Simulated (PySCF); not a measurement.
Nuclear quadrupole coupling in In(OCMe2)Me3

Compound: In(OCMe2)Me3, C6H15InO.
Structure used (PBE0-D3(BJ)/def2-SVP), in Å, numbered top down from 1:
```
atom  x, y, z in Å
In1    0.6682    0.0604   -1.4073
O2     0.5741    0.0253    1.0128
C3    -0.3966   -0.0429    1.7488
C4    -0.2157   -0.0810    3.2341
C5    -1.7913   -0.0921    1.1991
H6    -0.7619    0.7564    3.6970
H7    -0.6601   -1.0061    3.6358
H8     0.8484   -0.0295    3.4929
H9    -1.8788   -0.9649    0.5340
H10   -1.9567    0.7959    0.5694
H11   -2.5597   -0.1423    1.9804
C12    2.8374    0.1334   -1.5412
H13    3.1613    0.0583   -2.5914
H14    3.2891   -0.7036   -0.9876
H15    3.2309    1.0761   -1.1321
C16   -0.4978    1.9005   -1.6139
H17   -1.5660    1.7054   -1.7979
H18   -0.1165    2.5050   -2.4518
H19   -0.4064    2.5159   -0.7038
C20   -0.3552   -1.8560   -1.6832
H21    0.0161   -2.3603   -2.5891
H22   -1.4441   -1.7342   -1.7933
H23   -0.1614   -2.5302   -0.8332
```

Field gradients from the PBE0/pcSseg-1 (def2-TZVP on In) density (PySCF, non-relativistic but for the core potentials past Kr), principal values in atomic units, ordered |Vxx| ≤ |Vyy| ≤ |Vzz|:

```
atom     Vxx     Vyy      Vzz
  O2  0.6850  1.1086  -1.7937
```

Question: Find the asymmetry η = (Vxx − Vyy)/Vzz and the couplings χ = eQV/h (234.96 MHz × Q in barn × V in au), with Q(17O) = −0.0256 b.

Answer: 
| atom | environment | nucleus | η | χzz (MHz) | χxx (MHz) | χyy (MHz) |
| --- | --- | --- | --- | --- | --- | --- |
| O2 | oxygen bonded to C and In | 17O | 0.24 | 10.79 | -4.12 | -6.67 |

The tensor is traceless: Vxx + Vyy + Vzz = 0.

Question: What is Vzz at O2 in SI units (1 au = 9.71736 × 10²¹ V/m²)?

Answer: -1.7937 au = -17.430 × 10²¹ V/m².

Were the hydrogens deuterons (Q(2H) = 0.00286 b), χzz would run from 192 kHz (H10 and H9) to 205 kHz (H15, H14, H22, H17 and 4 more).

Geometry: PBE0-D3(BJ)/def2-SVP, one conformer, isolated molecule. Atoms past krypton carry effective core potentials; spin–orbit coupling is left out. With a basis this small, the couplings can be 20 % off.

These values come from a run that also computed NMR shieldings. Time: 60 s (with the writing of density and orbital grids); peak memory 1.4 GiB. Hardware: one thread, Intel Xeon 6975P-C (x86_64), shared host.
